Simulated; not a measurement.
At, 85 electrons, occupied as [Hg] 6p5 (the NIST ground configuration). Method: scalar-relativistic Kohn-Sham, PBEsol, spin-unpolarised, spherical densities, finite nucleus; Fermi nuclear charge, rms radius 5.5391 fm; computed with a radial shooting solver on a logarithmic mesh with Libxc functionals.

Unscreened Slater integrals over Kohn-Sham orbitals (cm^-1).

\begin{tabular}{lr}
integral & value \\ \hline
F0(6p,6p) & 75542 \\
F2(6p,6p) & 40304 \\
F0(6p,6s) & 85231 \\
G1(6p,6s) & 50822 \\
F0(6p,5d) & 94546 \\
F2(6p,5d) & 28234 \\
G1(6p,5d) & 9616.1 \\
G3(6p,5d) & 8414.9 \\
F0(6p,5p) & 96650 \\
F2(6p,5p) & 22078 \\
G0(6p,5p) & 3569.7 \\
G2(6p,5p) & 4841.3 \\
F0(6s,6s) & 101250 \\
F0(6s,5d) & 120520 \\
G2(6s,5d) & 23025 \\
F0(6s,5p) & 124840 \\
G1(6s,5p) & 9706.2 \\
F0(5d,5d) & 176210 \\
F2(5d,5d) & 92728 \\
F4(5d,5d) & 62379 \\
F0(5d,5p) & 194210 \\
F2(5d,5p) & 99571 \\
G1(5d,5p) & 122490 \\
G3(5d,5p) & 76631 \\
F0(5p,5p) & 220310 \\
F2(5p,5p) & 118950 \\
\end{tabular}

Derived for the open shells (J is the average intra-shell exchange parameter used in DFT+U). 6p: J = F2/5 = 8061 cm^-1.

Timing: the run behind this took 0.2 s (wall time) on one thread (processor not recorded).
